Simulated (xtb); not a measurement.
xtb input (GFN2-xTB):

```bash
xtb mol.xyz --gfn 2 --ohess tight --chrg -1 --uhf 0
```
mol.xyz:
```
3

B      0.22498127    -0.39130689    -0.09235634
F      0.21879133     0.09667485     1.07871282
F     -0.44037877     0.27726801    -1.02350768
```

Output:

```
           -------------------------------------------------
          |                Calculation Setup                |
           -------------------------------------------------

           -------------------------------------------------
          |                 G F N 2 - x T B                 |
           -------------------------------------------------

        Reference                      10.1021/acs.jctc.8b01176
      * Hamiltonian:
        H0-scaling (s, p, d)           1.850000    2.230000    2.230000
        zeta-weighting                 0.500000
      * Dispersion:
        s8                             2.700000
        a1                             0.520000
        a2                             5.000000
        s9                             5.000000
      * Repulsion:
        kExp                           1.500000    1.000000
        rExp                           1.000000
      * Coulomb:
        alpha                          2.000000
        third order                    shell-resolved
        anisotropic                    true
        a3                             3.000000
        a5                             4.000000
        cn-shift                       1.200000
        cn-exp                         4.000000
        max-rad                        5.000000

          ...................................................
          :                      SETUP                      :
          :.................................................:
          :  # basis functions                  12          :
          :  # atomic orbitals                  12          :
          :  # shells                            6          :
          :  # electrons                        18          :
          :  max. iterations                   250          :
          :  Hamiltonian                  GFN2-xTB          :
          :  restarted?                      false          :
          :  GBSA solvation                  false          :
          :  PC potential                    false          :
          :  electronic temp.          300.0000000     K    :
          :  accuracy                    1.0000000          :
          :  -> integral cutoff          0.2500000E+02      :
          :  -> integral neglect         0.1000000E-07      :
          :  -> SCF convergence          0.1000000E-05 Eh   :
          :  -> wf. convergence          0.1000000E-03 e    :
          :  Broyden damping             0.4000000          :
          :  net charge                         -1          :
          :  unpaired electrons                  0          :
          ...................................................

 iter      E             dE          RMSdq      gap      omega  full diag
   1    -10.8523681 -0.108524E+02  0.147E+01    2.49       0.0  T
   2    -10.8577767 -0.540859E-02  0.873E+00    2.54       1.0  T
   3    -10.8584883 -0.711631E-03  0.682E-01    3.10       1.0  T
   4    -10.8591921 -0.703769E-03  0.309E-01    3.06       1.0  T
   5    -10.8591961 -0.404638E-05  0.194E-01    3.09       1.0  T
   6    -10.8592151 -0.190021E-04  0.145E-02    3.07       4.0  T
[...]
     1   5 B    1.518 --     2 F    0.759     3 F    0.759
     2   9 F    0.779 --     1 B    0.759
     3   9 F    0.779 --     1 B    0.759
 ---------------------------------------------------------------------------

Topologies differ in total number of bonds
Writing topology from bond orders to xtbtopo.mol

molecular dipole:
                 x           y           z       tot (Debye)
 q only:        0.355      -0.617      -0.137
   full:       -0.207       0.372       0.116       1.121
molecular quadrupole (traceless):
                xx          xy          yy          xz          yz          zz
Molecule has the following symmetry elements: (C2) 2*(sigma)
It seems to be the C2v point group
 q only:        1.862       0.316       2.296      -2.060       0.489      -4.158
  q+dip:        2.574       2.291       0.736      -1.794      -0.358      -3.310
   full:        3.043       3.257       0.158      -1.823      -0.713      -3.201

           -------------------------------------------------
          |                Geometry Summary                 |
           -------------------------------------------------

      molecular mass/u    :       48.8078344
   center of mass at/Å    :       -0.0492367       0.0828501       0.0102448
  moments of inertia/u·Å² :        0.7339224E+01   0.4854979E+02   0.5588901E+02
rotational constants/cm⁻¹ :        0.2296923E+01   0.3472236E+00   0.3016269E+00

           -------------------------------------------------
          |               Frequency Printout                |
           -------------------------------------------------
 projected vibrational frequencies (cm⁻¹)
eigval :       -0.00    -0.00    -0.00     0.00     0.00     0.00
eigval :      411.08   532.38   919.96
 reduced masses (amu)
   1: 13.24   2: 16.76   3: 18.15   4: 17.66   5: 18.06   6: 17.47   7: 18.38   8: 13.46
   9: 13.24
 IR intensities (km·mol⁻¹)
   1: 23.20   2: 11.95   3:  9.82   4: 13.88   5:  6.70   6: 10.66   7:  3.66   8:315.73
   9: 56.34
 Raman intensities (Ä⁴*amu⁻¹)
   1:  0.00   2:  0.00   3:  0.00   4:  0.00   5:  0.00   6:  0.00   7:  0.00   8:  0.00
   9:  0.00
 output can be read by thermo (or use thermo option).
 writing <g98.out> molden fake output.
 recommended (thermochemical) frequency scaling factor: 1.0
           -------------------------------------------------
          |             Thermodynamic Functions             |
           -------------------------------------------------

c2v symmetry found (for desy threshold:  0.10E+00) used in thermo

          ...................................................
          :                      SETUP                      :
          :.................................................:
          :  # frequencies                           3      :
          :  # imaginary freq.                       0      :
          :  linear?                             false      :
          :  only rotor calc.                    false      :
          :  symmetry                              c2v      :
          :  rotational number                       2      :
          :  scaling factor                  1.0000000      :
          :  rotor cutoff                   50.0000000 cm⁻¹ :
          :  imag. cutoff                  -20.0000000 cm⁻¹ :
          :.................................................:

    mode    ω/cm⁻¹     T·S(HO)/kcal·mol⁻¹    T·S(FR)/kcal·mol⁻¹   T·S(vib)
   ------------------------------------------------------------------------
   ------------------------------------------------------------------------

   temp. (K)  partition function   enthalpy   heat capacity  entropy
                                   cal/mol     cal/K/mol   cal/K/mol   J/K/mol
 298.15  VIB   1.27                  345.158      3.098      1.634
         ROT  0.539E+04              888.752      2.981     20.056
         INT  0.685E+04             1233.911      6.079     21.690
         TR   0.330E+27             1481.254      4.968     37.563
         TOT                        2715.1645    11.0469    59.2528   247.9138

       T/K    H(0)-H(T)+PV         H(T)/Eh          T*S/Eh         G(T)/Eh
   ------------------------------------------------------------------------
    298.15    0.432689E-02    0.857207E-02    0.281529E-01   -0.195809E-01
   ------------------------------------------------------------------------

         :::::::::::::::::::::::::::::::::::::::::::::::::::::
         ::                  THERMODYNAMIC                  ::
         :::::::::::::::::::::::::::::::::::::::::::::::::::::
         :: total free energy         -10.885820600643 Eh   ::
         ::.................................................::
         :: total energy              -10.866239737688 Eh   ::
         :: zero point energy           0.004245177601 Eh   ::
Note: The following floating-point exceptions are signalling: IEEE_UNDERFLOW_FLAG IEEE_DENORMAL
normal termination of xtb
         :: G(RRHO) w/o ZPVE           -0.023826040556 Eh   ::
         :: G(RRHO) contrib.           -0.019580862955 Eh   ::
         :::::::::::::::::::::::::::::::::::::::::::::::::::::

optimized geometry written to: xtbopt.xyz

           -------------------------------------------------
          | TOTAL ENERGY              -10.866239737688 Eh   |
          | TOTAL ENTHALPY            -10.857667670066 Eh   |
          | TOTAL FREE ENERGY         -10.885820600643 Eh   |
          | GRADIENT NORM               0.000002211494 Eh/α |
          | HOMO-LUMO GAP               2.727800580730 eV   |
           -------------------------------------------------

------------------------------------------------------------------------
------------------------------------------------------------------------
 total:
 SCF:
 ANC optimizer:
 analytical hessian:
```
